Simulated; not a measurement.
`[GeH3]/[CH]=C1\CS1` + `CN[SiH2]F` → `C[N]([GeH3])[SiH2]F` + `C=C1CS1` at 298.15 K and 1 bar (ligand exchange at a Ge–C bond).

Program: an electronic-structure code. Geometries: PBE0-D4/def2-TZVP. ΔE: electronic, gas phase. CBS: MP2 limit from def2 TZ/QZ plus the TZ coupled-cluster correction, frozen cores. For Ge outer-core shells are correlated without core-valence functions, which leaves a few kJ/mol of doubt a bond. Scalar relativity is left out up to krypton. One conformer a species, not always the lowest.

```
              species  CCSD(T)/CBS energy (Eh)  H − E (kJ/mol)  S (J/(mol·K))
 `[GeH3]/[CH]=C1\CS1`              -2591.58915           212.4          351.5
          `CN[SiH2]F`               -485.32263           214.9          317.2
`C[N]([GeH3])[SiH2]F`              -2562.63827           256.3          382.5
            `C=C1CS1`               -514.27785           169.6          281.5
```

H − E and S are ideal-gas, rigid-rotor, harmonic terms from PBE0-D4/def2-TZVP, for one conformer and one mirror image of each species. 1 Eh = 2625.50 kJ/mol, R = 8.31446 J/(mol·K).

Question: By hand: ΔE, ΔH, ΔS and ΔG.

Answer: ΔE = (-2562.63827) + (-514.27785) − (-2591.58915) − (-485.32263) = -0.00434 Eh = -11.4 kJ/mol. Δ(H − E) = 256.3 + 169.6 − 212.4 − 214.9 = -1.4, so ΔH = -12.8 kJ/mol. ΔS = 382.5 + 281.5 − 351.5 − 317.2 = -4.7 J/(mol·K). ΔG = -12.8 − 298.15 × (-4.7)/1000 = -11.4 kJ/mol.

Question: By hand: the equilibrium constant, and the temperature at which ΔG would vanish if ΔH and ΔS stayed fixed.

Answer: log₁₀ K = −ΔG/(RT ln 10) = 2.0. ΔG = 0 at ΔH/ΔS = 2723 K, far beyond where these terms or the molecules hold.

The number of gas molecules stays the same, so ΔS is small and ΔH decides. A doubt of 5 kJ/mol in ΔE shifts log₁₀ K by 0.9 here. Other conformers and mirror images would add mixing entropy, several J/(mol·K) or more a flexible species. Modes under 60 cm⁻¹, often nearly free rotors, make the harmonic entropy too high. These are equilibria of isolated gas molecules and say nothing of rates. Largest T1 diagnostic: 0.013 (customary marks: 0.02 for closed shells, 0.045 for open ones).

Wall-clock times of runs on species here (8 to 13 atoms): PBE0-D4/def2-TZVP relaxation (4 runs), 22 to 42 s each on 2 to 4 threads, plus one NVIDIA H100 GPU for one of the runs; PBE0-D4/def2-TZVP vibrational analysis (4 runs), 87 s to 3.2 min each on 2 to 4 threads, plus one NVIDIA H100 GPU for one of the runs. They ran on various AMD EPYC, Arm Neoverse and Intel Xeon processors (where recorded). Some hosts and some GPUs were shared with other jobs. The program was a development build.
